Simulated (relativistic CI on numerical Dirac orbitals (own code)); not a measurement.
**Forbidden lines of Ds LXXXVIII**

Calculated at this level of theory: Dirac-Coulomb-Breit CI, orbitals from a KLI potential per configuration, model QED, unscaled Slater integrals (own radial code, finite nucleus).

CI space (outside the closed core [Ne]): 3s2 3p6 3d5, 3s2 3p5 3d6, 3s2 3p4 3d7, 3s 3p6 3d6, 3p6 3d7, 3s 3p5 3d7, 3s2 3p6 3d4 4s, 3s2 3p6 3d4 4p, 3s2 3p4 3d6 4s, 3s2 3p6 3d4 4d, 3s2 3p5 3d5 4s, 3s2 3p6 3d4 4f, 3s2 3p4 3d6 4p, 3s2 3p6 3d3 4s2, 3s2 3p5 3d5 4p, 3s2 3p6 3d3 4s 4p, 3s 3p5 3d6 4s, 3s2 3p6 3d3 4s 4d, 3s2 3p6 3d4 5s, 3s2 3p6 3d3 4p2, 3s2 3p5 3d4 4s2, 3s 3p6 3d5 4s, 3s2 3p6 3d4 5d, 3s2 3p6 3d4 5g, 3s2 3p6 3d3 4d2, 3p6 3d5 4s2. Levels of other configurations are missing.

```
λ vac (Å)                     Lower                     Upper  Type   A (s⁻¹)  log gf
   25.620    3s2 3p6 3d5 4G_7/2 [4]   3s2 3p6 3d5 4F_5/2 [22]    M1  2.88e+08   -3.77
   25.721    3s2 3p6 3d5 4P_5/2 [2]   3s2 3p6 3d5 4P_3/2 [18]    M1  4.04e+08   -3.79
   25.760    3s2 3p6 3d5 2G_7/2 [8]   3s2 3p6 3d5 2G_9/2 [25]    M1  2.62e+08   -3.58
   26.135   3s2 3p6 3d5 2H_11/2 [3]   3s2 3p6 3d5 2H_9/2 [19]    M1  2.10e+08   -3.67
   26.205  3s2 3p6 3d5 4G_11/2 [12]  3s2 3p6 3d5 2H_11/2 [38]    M1  7.65e+08   -3.02
   26.301   3s2 3p6 3d5 4D_7/2 [13]   3s2 3p6 3d5 2F_7/2 [39]    M1  4.76e+08   -3.40
   26.351   3s2 3p6 3d5 6S_5/2 [11]   3s2 3p6 3d5 4P_5/2 [37]    M1  1.95e+09   -2.91
   26.388   3s2 3p6 3d5 4G_9/2 [14]   3s2 3p6 3d5 2F_7/2 [39]    M1  6.21e+08   -3.29
   26.468   3s2 3p6 3d5 4G_9/2 [14]  3s2 3p6 3d5 2H_11/2 [38]    M1  2.39e+08   -3.52
   26.613    3s2 3p6 3d5 4G_7/2 [4]   3s2 3p6 3d5 2F_5/2 [17]    M1  3.82e+08   -3.61
   26.619    3s2 3p6 3d5 4P_5/2 [2]   3s2 3p6 3d5 4D_7/2 [13]    M1  3.01e+08   -3.59
   26.644    3s2 3p6 3d5 2G_9/2 [6]   3s2 3p6 3d5 2G_7/2 [20]    M1  2.16e+08   -3.74
   26.857   3s2 3p6 3d5 4P_3/2 [18]   3s2 3p6 3d5 4D_3/2 [40]    M1  9.48e+08   -3.39
   26.859    3s2 3p6 3d5 2G_9/2 [6]   3s2 3p6 3d5 2H_9/2 [19]    M1  6.19e+08   -3.17
   26.931   3s2 3p6 3d5 2H_9/2 [19]   3s2 3p6 3d5 2G_9/2 [41]    M1  5.95e+08   -3.19
   26.946    3s2 3p6 3d5 4D_3/2 [5]   3s2 3p6 3d5 4P_3/2 [18]    M1  9.05e+08   -3.40
   26.994    3s2 3p6 3d5 4D_3/2 [5]   3s2 3p6 3d5 4D_1/2 [16]    M1  1.03e+09   -3.65
   27.033    3s2 3p6 3d5 2D_5/2 [1]    3s2 3p6 3d5 4D_3/2 [5]    M1  9.75e+08   -3.37
   27.096    3s2 3p6 3d5 2G_7/2 [8]   3s2 3p6 3d5 4F_5/2 [22]    M1  4.39e+08   -3.54
   27.157   3s2 3p6 3d5 4D_7/2 [13]   3s2 3p6 3d5 4P_5/2 [37]    M1  4.48e+08   -3.53
   27.351   3s2 3p6 3d5 2H_11/2 [3]  3s2 3p6 3d5 2I_13/2 [15]    M1  1.49e+08   -3.63
   27.379   3s2 3p6 3d5 2H_11/2 [3]   3s2 3p6 3d5 4G_9/2 [14]    M1  2.72e+08   -3.51
   27.385    3s2 3p6 3d5 2D_5/2 [1]    3s2 3p6 3d5 4G_7/2 [4]    M1  4.69e+08   -3.37
   27.442    3s2 3p6 3d5 4P_5/2 [2]   3s2 3p6 3d5 6S_5/2 [11]    M1  1.82e+09   -2.91
   27.473    3s2 3p6 3d5 4G_7/2 [4]   3s2 3p6 3d5 4G_9/2 [14]    M1  4.38e+08   -3.30
   27.568    3s2 3p6 3d5 4G_7/2 [4]   3s2 3p6 3d5 4D_7/2 [13]    M1  4.28e+08   -3.41
   27.667   3s2 3p6 3d5 2H_11/2 [3]  3s2 3p6 3d5 4G_11/2 [12]    M1  6.91e+08   -3.02
   27.801    3s2 3p6 3d5 2D_5/2 [7]   3s2 3p6 3d5 2F_5/2 [17]    M1  3.76e+08   -3.58
   28.275    3s2 3p6 3d5 2G_9/2 [6]   3s2 3p6 3d5 4D_7/2 [13]    M1  2.64e+08   -3.60
   28.390    3s2 3p6 3d5 2D_5/2 [1]    3s2 3p6 3d5 4P_5/2 [2]    M1  1.17e+09   -3.07
```

Terms are leading LS components. Brackets give the number of a level in order of energy, since labels repeat. The list gives strong lines, with weight on those to low levels, among the lowest 400 of 9887 levels, so that lines to higher ones, which can be the strongest, are missing. Levels whose partners in the same complex of configurations lie outside the list can be far off, and so can their lines. Rates are taken at the computed energies, electric ones in the length gauge.

At this charge energies of transitions that change n are usually good to better than 1 %, and those within a shell (Δn = 0) to a few per cent.

LS names give the leading component of a level, which can be under half, so a name can repeat, a term be missing and a line seem to break the LS rules.

Run time: the calculation behind this took 24 s of wall time on one thread (processor not recorded).
